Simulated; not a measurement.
trans-[V(NCS)2(ox)2]2- (VC6S2N2O8²⁻), relaxed as a doublet with UKS PBE-D4/def2-SVP, starting from the GFN2-xTB (ALPB water) geometry. Force threshold 0.03 eV/Å.

A multiply charged anion in the gas phase is held together partly by the finite basis. The highest occupied level of the charge -2 doublet lies above zero (up to 1.54 eV). The electron is either unbound and held by the finite basis, or the level is raised by self-interaction error. Another isomer (doublet) lies 0.20 eV lower at PBE0-D4/def2-TZVP; other spin states weren't run for this one.

Start:

```xyz
19

C    -2.175    2.034    0.675
C     2.164   -2.055   -0.664
C     1.207    1.777   -1.645
C     0.188    0.983   -2.583
C    -1.203   -1.765    1.640
C    -0.182   -0.973    2.577
N    -1.332    1.268    0.382
N     1.339   -1.263   -0.388
O     1.110    1.313   -0.472
O     1.927    2.667   -2.058
O     0.093    1.248   -3.771
O    -0.430    0.122   -1.909
O    -1.102   -1.306    0.465
O    -1.926   -2.651    2.054
O    -0.091   -1.235    3.766
O     0.440   -0.115    1.902
S    -3.305    3.068    1.057
S     3.272   -3.119   -1.026
V     0.006    0.003   -0.004
```

```csv
step,energy (eV),largest force component (eV/Å),SCF passes
1,-72874.7361,2.946,38
2,-72875.5902,1.255,41
3,-72875.7916,0.437,43
4,-72875.8112,0.301,38
5,-72875.8175,0.226,44
6,-72875.8216,0.155,40
7,-72875.8233,0.089,38
8,-72875.8241,0.053,37
9,-72875.8244,0.024,36
```

Force components are those of the run's own axes.

End:

```xyz
19

C    -2.270    2.147    0.688
C     2.266   -2.152   -0.685
C     1.248    1.857   -1.720
C     0.217    1.049   -2.611
C    -1.246   -1.854    1.719
C    -0.215   -1.046    2.610
N    -1.421    1.348    0.422
N     1.421   -1.347   -0.424
O     1.212    1.429   -0.478
O     1.953    2.745   -2.175
O     0.069    1.267   -3.804
O    -0.413    0.154   -1.883
O    -1.211   -1.427    0.477
O    -1.951   -2.742    2.174
O    -0.067   -1.264    3.802
O     0.415   -0.152    1.881
S    -3.424    3.235    1.046
S     3.415   -3.247   -1.038
V     0.001    0.001   -0.001
```

By distances, no bond broke or formed. The bond that changes most is O9–V19, from 1.78 to 1.93 Å (atoms count from 1).

No frequencies were taken in this run, so the end may be a saddle point.

Hardware: 2 threads of AMD EPYC 7R13 on a shared host and a share (18 GiB) of an NVIDIA H100 80GB HBM3. Wall time 33 s, peak host memory 0.99 GiB.
